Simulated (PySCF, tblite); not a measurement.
Isomers of C4H4FOSi (doublet state). Computed with GFN2-xTB (tblite): harmonic, unscaled wavenumbers at the GFN2-xTB geometry, gas phase. The method is semi-empirical: single wavenumbers can be off by several per cent or more. Modes of hydrogen on silicon can be 10 to 20 % off. One conformer each. Open shells enter through the occupations alone, without spin polarisation, and single modes of such species can be off by tens of per cent.

Electronic energies: B3LYP/pcH-1 single points on the GFN2-xTB geometries (PySCF, gas phase).

```json
{"SMILES": "O=C1[C]=C([SiH2]F)C1", "electronic energy, lowest = 0 (kJ/mol)": "87.0"}
{"SMILES": "O=C1C=C([SiH]F)C1", "electronic energy, lowest = 0 (kJ/mol)": "18.8"}
{"SMILES": "O=C1[CH]C([SiH2]F)=C1", "electronic energy, lowest = 0 (kJ/mol)": "0.0"}
```

How do GFN2-xTB zero-point energies change the relative energies?

| SMILES | ZPE (kJ/mol) | of it from modes above 1550 cm⁻¹ | electronic (kJ/mol) | with ZPE, lowest = 0 (kJ/mol) | lowest mode (cm⁻¹) | rings |
| --- | --- | --- | --- | --- | --- | --- |
| O=C1[CH]C([SiH2]F)=C1 | 161.1 | 77.0 | 0.0 | 0.0 | 30 | 1 |
| O=C1C=C([SiH]F)C1 | 175.8 | 80.4 | 18.8 | 33.5 | 79 | 1 |
| O=C1[C]=C([SiH2]F)C1 | 166.7 | 84.6 | 87.0 | 92.6 | 18 | 1 |

The zero-point energies span 14.7 kJ/mol, from `O=C1[CH]C([SiH2]F)=C1` to `O=C1C=C([SiH]F)C1`. The order is unchanged.

And how do the electronic energies of GFN2-xTB itself compare?

`O=C1[CH]C([SiH2]F)=C1` 48.2; `O=C1C=C([SiH]F)C1` 0.0; `O=C1[C]=C([SiH2]F)C1` 117.6 kJ/mol, lowest = 0. Against the energies above, taken from the same isomer `O=C1[CH]C([SiH2]F)=C1`, the largest difference is 67.0 kJ/mol.

Wall time of the runs with 11 atoms in the input, where recorded: PySCF (3 runs), 53 to 91 s each. They ran on one thread of Arm Neoverse V1 (where recorded). The times give a sense of scale. Some hosts were shared, so the times are rough.
